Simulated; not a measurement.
A set of 12 reactions (silylene extrusion), with CCSD(T)/CBS values in kJ/mol:

```tsv
reaction	ΔE
`CC[SiH2]CS` → CH₃SH + `CC[SiH]`	234.2
`CO[SiH2][SiH2]N` → `CO[SiH3]` + `N[SiH]`	142.4
`[NH2][GeH2][Si](N)(F)F` → `[NH2][GeH2][F]` + `N[Si]F`	212.8
`BC([SiH3])C#C` → `BCC#C` + `[SiH2]`	251.7
`O[SiH2][SiH2]O` → `O[SiH3]` + `O[SiH]`	170.2
`N[Si](F)([SiH3])S` → `N[Si]F` + `[SiH3]S`	140.1
`C=CC[SiH2]F` → `C=CCF` + `[SiH2]`	456.3
`O[SiH](F)[SiH](Cl)Cl` → `O[SiH](Cl)Cl` + `F[SiH]`	191.5
`N[SiH](O)[Si](N)(Cl)Cl` → `N[Si]Cl` + `N[SiH](O)Cl`	107.1
`O[Si](O)(Cl)[SiH2]Cl` → `O[Si](O)(Cl)Cl` + `[SiH2]`	222.4
`CN(C)[SiH]([SiH3])Cl` → `CN(C)[SiH3]` + `[SiH]Cl`	218.9
`C=C[Si](O)(Cl)OC` → `C=CCl` + `CO[Si]O`	314.8
```

Calculated with an electronic-structure code (gas phase, PBE0-D4/def2-TZVP geometries, no zero-point term in ΔE). CBS: MP2 limit from def2 TZ/QZ plus the TZ coupled-cluster correction, frozen cores. This one scheme is used for every species. Functionals use def2-TZVPP. B3LYP here is the variant with VWN-RPA as its local correlation; programs differ in this. For Ge outer-core shells are correlated without core-valence functions, which leaves a few kJ/mol of doubt a bond. Scalar relativity is left out up to krypton. One conformer a species, not always the lowest.

Q: Give the mean, mean absolute and largest difference (level minus CCSD(T)/CBS, kJ/mol) for: PBE-D4, B3LYP-D4, ωB97M-V, B2PLYP, PBE, r2SCAN, B3LYP, HF/def2-TZVPP, MP2/def2-TZVPP, CCSD/def2-TZVPP, CCSD(T)/def2-TZVPP, MP2/def2-QZVPP, SCS-MP2/def2-QZVPP, CCSD/CBS(def2). (Best estimate.)

A: The calculation gave: 
```json
{"level": "PBE-D4", "mean": "1.8", "mean absolute": "10.1", "largest": "-25.1"}
{"level": "B3LYP-D4", "mean": "-6.3", "mean absolute": "6.4", "largest": "-14.6"}
{"level": "ωB97M-V", "mean": "-9.9", "mean absolute": "9.9", "largest": "-14.3"}
{"level": "B2PLYP", "mean": "-12.0", "mean absolute": "12.0", "largest": "-18.5"}
{"level": "PBE", "mean": "-10.0", "mean absolute": "11.2", "largest": "-40.5"}
{"level": "r2SCAN", "mean": "12.5", "mean absolute": "12.5", "largest": "18.7"}
{"level": "B3LYP", "mean": "-25.0", "mean absolute": "25.0", "largest": "-38.3"}
{"level": "HF/def2-TZVPP", "mean": "-22.2", "mean absolute": "22.2", "largest": "-33.6"}
{"level": "MP2/def2-TZVPP", "mean": "8.2", "mean absolute": "8.2", "largest": "21.3"}
{"level": "CCSD/def2-TZVPP", "mean": "-10.6", "mean absolute": "10.6", "largest": "-15.9"}
{"level": "CCSD(T)/def2-TZVPP", "mean": "-7.2", "mean absolute": "7.2", "largest": "-11.7"}
{"level": "MP2/def2-QZVPP", "mean": "12.3", "mean absolute": "12.3", "largest": "29.0"}
{"level": "SCS-MP2/def2-QZVPP", "mean": "0.1", "mean absolute": "3.8", "largest": "10.8"}
{"level": "CCSD/CBS(def2)", "mean": "-3.4", "mean absolute": "3.6", "largest": "-7.5"}
```

The largest T1 diagnostic in the set is 0.016, for `O[SiH]` (customary mark 0.02).

CCSD(T)/CBS is a level of theory with its own doubt, and the functionals carry their triple-zeta basis error, so these figures describe this set and don't rank the functionals.

Wall times of runs on species here (3 to 16 atoms): PBE-D4/def2-TZVPP single point (33 runs), 0.3 to 10 s each on 2 to 8 threads, plus one NVIDIA H100 GPU for 5 of the runs; B3LYP-D4/def2-TZVPP single point (33 runs), 0.3 to 15 s each on 2 to 8 threads, plus one NVIDIA H100 GPU for 5 of the runs; wB97M-V/def2-TZVPP single point (33 runs), 0.85 to 25 s each on 2 to 8 threads, plus one NVIDIA H100 GPU for 5 of the runs; CCSD(T)/def2-TZVPP single point (33 runs), 0.35 s to 15 min each on 2 to 8 threads, plus one NVIDIA H100 GPU for 9 of the runs; CCSD(T)/def2-QZVPP single point (12 runs), 2.1 s to 6.5 min each on 2 to 4 threads, plus one NVIDIA H100 GPU for 3 of the runs; PBE0-D4/def2-TZVP vibrational analysis (23 runs), 0.9 s to 9.1 min each on 2 to 8 threads, plus one NVIDIA H100 GPU for one of the runs. They ran on various AMD EPYC, Arm Neoverse and Intel Xeon processors (where recorded). Some hosts and some GPUs were shared, and the program was a development build.
